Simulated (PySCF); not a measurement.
## TcBr(CO)5 (SMILES [O+]#[C-]->[Tc]([Br])(<-[C-]#[O+])(<-[C-]#[O+])(<-[C-]#[O+])<-[C-]#[O+]): shieldings with and without spin–orbit coupling

Bonds: Tc1-Br2 2.604 Å, Tc1-C3 1.921 Å, Tc1-C5 1.998 Å, Tc1-C7 1.997 Å, Tc1-C9 1.997 Å, Tc1-C11 1.998 Å, C3-O4 1.145 Å, C5-O6 1.135 Å, C7-O8 1.135 Å, C9-O10 1.135 Å, C11-O12 1.135 Å.

Method: GIAO shieldings at PBE0/pcSseg-1 (x2c-TZVPall-2c with s functions decontracted on Br, x2c-TZVPall-2c with s functions decontracted on Tc), gas phase, finite nuclei, PBE0-D3(BJ)/def2-SVP geometry; PySCF 2.14.0.

Equivalent atoms are averaged.

Isotropic shieldings, SFX2C-1e:
```json
{"atoms": "Tc1", "σ (ppm)": "394"}
{"atoms": "Br2", "σ (ppm)": "3525"}
{"atoms": "O4", "σ (ppm)": "-76.9"}
{"atoms": "O6/O8/O10/O12", "σ (ppm)": "-93.7"}
{"atoms": "C3", "σ (ppm)": "-30.1"}
{"atoms": "C5/C7/C9/C11", "σ (ppm)": "-29.9"}
```

Question: Give the shieldings of the two-component calculation and the changes.

Answer: 
```csv
atoms,place against the nearest atom past Zn,spin change,"σ, full (ppm)"
Tc1,itself,+510,903
Br2,itself,+274,3799
O4,2 bonds away,+0.7,-76.2
O6/O8/O10/O12,2 bonds away,+0.8,-93.0
C3,bonded,+9.7,-20.4
C5/C7/C9/C11,bonded,+9.7,-20.2
```

Spin change: spin–orbit X2C less spin-free X2C; at a heavy nucleus it also holds the spin-dependent field terms, which shield all compounds of the element alike (a few ppm at F already). Among H and C the largest spin change is at C5/C7/C9/C11 (bonded): shielded by 9.7 ppm, so its chemical shift falls against a spin-free estimate.

Question: How much does spin–orbit coupling lower the total energy, and what happens to the HOMO–LUMO gap?

Answer: With screened-nuclear spin–orbit coupling the energy falls by 10.4 eV, nearly all of it in the cores of the heavy atoms; the gap goes from 4.69 to 4.56 eV.

Run times: of two timed runs behind this (inputs of 12 atoms), the shorter took 4.6 min of wall time and the longer 17 min, on one thread of Arm Neoverse V1. The hosts were shared with other jobs, which can slow a run.
